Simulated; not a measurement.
All-electron atom: Ar2+ in [He] 2s2 2p5.5 3s2 3p4 4f0.5 (fractional occupations, a model configuration).

All-electron calculation, scalar-relativistic Kohn-Sham, PBEsol, spin-polarised, spherical densities, point nucleus; open shells are filled with parallel spins first. Program: a radial shooting solver on a logarithmic mesh with Libxc functionals.

Energy parts (eV):
total: -14205.501
kinetic: 14280.409
electron-nucleus: -33287.342
Hartree: 5575.909
exchange-correlation: -774.477

Orbitals (lengths in bohr, moments of r in powers of bohr):
orbital  occ.  eigenvalue (eV)      <r^4>   <1/r>
1s up       1        -3175.158  0.0002529   17.68
1s down     1        -3173.426  0.0002525   17.68
2s up       1        -346.5588    0.07067   3.593
2s down     1        -344.0407    0.07081   3.586
2p up       3        -281.3758    0.06064   3.500
2p down   2.5        -278.3645    0.06101   3.493
3s up       1         -58.7582      5.533   1.091
3s down     1         -55.8485      5.789   1.083
3p up       3         -43.1081      8.191  0.9855
3p down     1         -40.3310      8.863  0.9732
3d up       0         -20.6332      24.41  0.7467
3d down     0         -18.4184      30.58  0.7194
4s up       0         -15.8238      249.4  0.3988
4s down     0         -15.0021      230.3  0.3958
4p up       0         -12.3533      477.1  0.3356
4f up     0.5          -5.6124       3044  0.1762

The highest occupied level is 4f up at -5.612 eV. The configuration is held as typed, so some empty levels lie below it. Summed over all electrons, <r^2> = 36.93 bohr^2, which gives a Langevin (diamagnetic) susceptibility term of -29.2 x 10^-6 cm^3/mol. Spin moment in Bohr magnetons: 3.

The run behind this took 0.23 s on one thread (processor not recorded).
